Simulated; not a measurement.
Pd2+, configuration [Ar] 3d10 4s1 4p6 4d8 5p1 (not the ground configuration). Method: scalar-relativistic Kohn-Sham, SCAN, spin-polarised, spherical densities, finite nucleus; open shells are filled with parallel spins first (spin-orbit coupling, left out, can overturn this in heavy ions); meta-GGA in the generalised Kohn-Sham scheme; Fermi nuclear charge, rms radius 4.5318 fm; computed with a radial shooting solver on a logarithmic mesh with Libxc functionals.

Unscreened Slater integrals over Kohn-Sham orbitals (hartree). They are taken over the spin-up orbitals.

| integral | value |
|---|---|
| F0(5p,5p) | 0.30447 |
| F2(5p,5p) | 0.16605 |
| F0(5p,4d) | 0.37686 |
| F2(5p,4d) | 0.10991 |
| G1(5p,4d) | 0.042085 |
| G3(5p,4d) | 0.036367 |
| F0(5p,4p) | 0.38606 |
| F2(5p,4p) | 0.086243 |
| G0(5p,4p) | 0.016762 |
| G2(5p,4p) | 0.021548 |
| F0(5p,4s) | 0.38883 |
| G1(5p,4s) | 0.023170 |
| F0(4d,4d) | 0.70330 |
| F2(4d,4d) | 0.35356 |
| F4(4d,4d) | 0.23232 |
| F0(4d,4p) | 0.77889 |
| F2(4d,4p) | 0.38869 |
| G1(4d,4p) | 0.48999 |
| G3(4d,4p) | 0.30090 |
| F0(4d,4s) | 0.80274 |
| G2(4d,4s) | 0.36318 |
| F0(4p,4p) | 0.88418 |
| F2(4p,4p) | 0.46610 |
| F0(4p,4s) | 0.91958 |
| G1(4p,4s) | 0.62660 |
| F0(4s,4s) | 0.96023 |

Derived for the open shells (J is the average intra-shell exchange parameter used in DFT+U). 4d: Racah B = F2/49 - 5 F4/441 = 0.004581 hartree, C = 35 F4/441 = 0.01844 hartree, C/B = 4.02, F4/F2 = 0.657, J = (F2 + F4)/14 = 0.04185 hartree. 5p: J = F2/5 = 0.03321 hartree.

The calculation behind this took 0.29 s of wall time on one thread of Arm Neoverse N1. The host was shared with other jobs, which can slow a run.
